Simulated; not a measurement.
Reaction (redistribution): `CC[O][SbH][SiH3]` + `C[O][Ga]([CH3])[SH]` → `CC[O][SbH][O]C` + `[CH3][Ga]([SiH3])[SH]`

Calculated with an electronic-structure code (gas phase, PBE0-D4/def2-TZVP geometries, no zero-point term in ΔE). CBS: MP2 limit from def2 TZ/QZ plus the TZ coupled-cluster correction, frozen cores. Functionals use def2-TZVPP. def2 core potentials past Kr. For Ga, Sb outer-core shells are correlated without core-valence functions, which leaves a few kJ/mol of doubt a bond. Scalar relativity is left out up to krypton. One conformer a species, not always the lowest.

```csv
level,ΔE (eV)
PBE-D4,0.26
ωB97M-V,0.31
PBE0,0.34
MP2/CBS(def2),0.36
```

**Question.** What does CCSD(T)/CBS give? (An estimate is asked.)

**Answer.** The calculation gave: +0.32 eV. The listed levels differ from it by -0.06, -0.01, 0.02, 0.04 eV.

Largest T1 diagnostic among the species: 0.014.

From PBE to PBE0 (25 % exact exchange), in def2-TZVPP and without D4, ΔE moves by +0.07 eV. In def2-TZVPP, CCSD(T) changes the Hartree–Fock value by −0.10 eV (the triples alone add −0.02 eV) and MP2 changes it by −0.06 eV.

CCSD(T)/CBS has its own doubt, a few kJ/mol and more with outer-core shells, so smaller differences from it don't rank the levels.

Wall time of a run on species here: PBE0-D4/def2-TZVP vibrational analysis, 3.4 min. It ran on one NVIDIA H100 GPU, with 2 threads (processor not recorded). Shared GPU; development build.
